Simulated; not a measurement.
Values are calculated unless marked as measured or tabulated.
Species: Zr3+. Configuration: [Kr] 4d0.5 5s0.5 (fractional occupations, a model configuration). Level of theory: scalar-relativistic Kohn-Sham, PBEsol, spin-polarised, spherical densities, finite nucleus; open shells are filled with parallel spins first (spin-orbit coupling, left out, can overturn this in heavy ions); Fermi nuclear charge, rms radius 4.2694 fm (a radial shooting solver on a logarithmic mesh with Libxc functionals).

Normalised radial functions P(r) = r R(r), r in bohr:

| r | 4s up | 4p up |
|---|---|---|
| 0.004462 | 0.1092 | 0.0059 |
| 0.005904 | 0.1340 | 0.0098 |
| 0.007812 | 0.1608 | 0.0161 |
| 0.01042 | 0.1877 | 0.0266 |
| 0.01379 | 0.2083 | 0.0427 |
| 0.01824 | 0.2158 | 0.0672 |
| 0.02413 | 0.1995 | 0.1028 |
| 0.03219 | 0.1452 | 0.1530 |
| 0.04259 | 0.0466 | 0.2132 |
| 0.05635 | -0.0935 | 0.2754 |
| 0.07456 | -0.2468 | 0.3180 |
| 0.09945 | -0.3532 | 0.3042 |
| 0.1316 | -0.3223 | 0.1949 |
| 0.1741 | -0.1049 | -0.0223 |
| 0.2304 | 0.2448 | -0.2949 |
| 0.3072 | 0.5337 | -0.4917 |
| 0.4065 | 0.4922 | -0.4381 |
| 0.5379 | 0.0491 | -0.0833 |
| 0.7174 | -0.5956 | 0.4566 |
| 0.9492 | -1.0140 | 0.8770 |
| 1.256 | -0.9915 | 0.9709 |
| 1.662 | -0.6421 | 0.7387 |
| 2.216 | -0.2659 | 0.3818 |
| 2.932 | -0.0694 | 0.1325 |
| 3.88 | -0.0099 | 0.0275 |
| 5.134 | -0.0007 | 0.0030 |
| 6.847 | 0.0000 | 0.0001 |
| 9.06 | 0.0000 | 0.0000 |

4s up: eigenvalue -83.678 eV, 3 radial nodes at r = 0.0471, 0.191, 0.550 bohr, <r> = 1.20 bohr, 90 % of the charge inside 1.74 bohr. 4p up: eigenvalue -61.232 eV, 2 radial nodes at r = 0.170, 0.564 bohr, <r> = 1.34 bohr, 90 % of the charge inside 1.97 bohr.

Run time: the calculation behind this needed 0.24 s of wall time on one thread (processor not recorded).
